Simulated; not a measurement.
Stepwise reaction of `CB(O)[SiH2]O` with hydrogen fluoride, as a gas-phase model of exchange steps in deposition or etching. ΔE in kJ/mol.

Computed with an electronic-structure code on PBE0-D4/def2-TZVP structures; ΔE is electronic, products minus reactants. CBS: MP2 limit from def2 TZ/QZ plus the TZ coupled-cluster correction, frozen cores. This one scheme is used for every species. DFT in def2-TZVPP. B3LYP here is the variant with VWN-RPA as its local correlation; programs differ in this. Each species was taken in one conformer, which may not be the lowest.

```json
{"step": "2", "reaction": "`CB(F)[SiH2]O` + H–F → `CB(F)[SiH2]F` + H₂O", "PBE-D4": "-45.3", "B3LYP-D4": "-48.4", "ωB97M-V": "-47.6", "CCSD(T)/CBS": "-46.8"}
```

Give the row of step 1, `CB(O)[SiH2]O` + H–F → `CB(F)[SiH2]O` + H₂O. (An estimate is asked.)

Computed: 
```json
{"step": "1", "reaction": "`CB(O)[SiH2]O` + H–F → `CB(F)[SiH2]O` + H₂O", "PBE-D4": "12.2", "B3LYP-D4": "7.9", "ωB97M-V": "9.2", "CCSD(T)/CBS": "11.4"}
```

By hand: ΔE of the 2 steps together at CCSD(T)/CBS.

(11.4) + (-46.8) = -35.4 kJ/mol, or -17.7 kJ/mol a step.

In ΔE each step is lower than the one before. PBE-D4 differs from CCSD(T)/CBS by 0.8 to 1.5 kJ/mol a step. Only this route is followed, and other bonds may react first. Isolated molecules leave out the surface, adducts and barriers. Largest T1 diagnostic: 0.013.

Wall-clock times of runs on species here (2 to 12 atoms): B97M-V/def2-TZVPP single point (3 runs), 0.45 to 10 s each; CCSD(T)/def2-TZVPP single point (5 runs), 0.25 s to 3.4 min each. They ran on 2 to 4 threads of various Arm Neoverse and Intel Xeon processors (where recorded). Some hosts were shared, so the times are rough. The program was a development build.
